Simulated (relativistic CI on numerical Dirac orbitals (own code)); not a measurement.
## Slater and spin-orbit integrals, Lv LXXXI

Method of calculation: Dirac-Coulomb-Breit CI, KLI orbitals optimised for each configuration, QED by a radiative potential, unscaled Slater integrals (own radial code, finite nucleus).

Slater integrals F^k, G^k are unscaled and averaged over j, outside the closed core [Ar] 3d10; ζ comes from projecting the Hamiltonian with its Breit term on Σ l·s of the shell.

- 4s²4p⁵4d: ζ(4p) = 6.2146e+06, F^2(4p,4d) = 446910, G^1(4p,4d) = 540160, G^3(4p,4d) = 346370, ζ(4d) = 633190 cm⁻¹; <r>(4p) = 0.2163, <r^2>(4p) = 0.05364, <r>(4d) = 0.2193, <r^2>(4d) = 0.05526 (bohr units).
- 4s²4p⁵4f: ζ(4p) = 6.2062e+06, F^2(4p,4f) = 465650, G^2(4p,4f) = 346420, G^4(4p,4f) = 259610, ζ(4f) = 145620 cm⁻¹; <r>(4p) = 0.2164, <r^2>(4p) = 0.05368, <r>(4f) = 0.1991, <r^2>(4f) = 0.0445 (bohr units).
- 4s4p⁶4d: G^2(4s,4d) = 447250, ζ(4d) = 634710 cm⁻¹; <r>(4s) = 0.1997, <r^2>(4s) = 0.04523, <r>(4d) = 0.2193, <r^2>(4d) = 0.05524 (bohr units).

Averages of the first 10 configurations, taken without configuration mixing, which lowers the lowest level and can move excited configurations by several eV; other configurations of the list can lie among them:

| Configuration | Parity | States | Average energy above the lowest level (eV) |
| --- | --- | --- | --- |
| 4s²4p⁶ | even | 1 | 0.2 |
| 4s²4p⁵4d | odd | 60 | 827.8 |
| 4s²4p⁵4f | even | 84 | 1309.9 |
| 4s4p⁶4d | even | 20 | 1849.3 |
| 4s4p⁶4f | odd | 28 | 2331.4 |
| 4s²4p⁵5s | odd | 12 | 2454.7 |
| 4p⁶4d² | even | 45 | 3708.0 |
| 4p⁵4d³ | odd | 720 | 4530.9 |
| 4p⁵4d²4f | even | 3780 | 5003.9 |
| 4p⁵4d²5s | odd | 540 | 6162.6 |

Time and hardware: the calculation behind this needed 1.5 s of wall time on one thread of Intel Xeon Platinum 8375C (Ice Lake). The host was shared, so the time is rough.
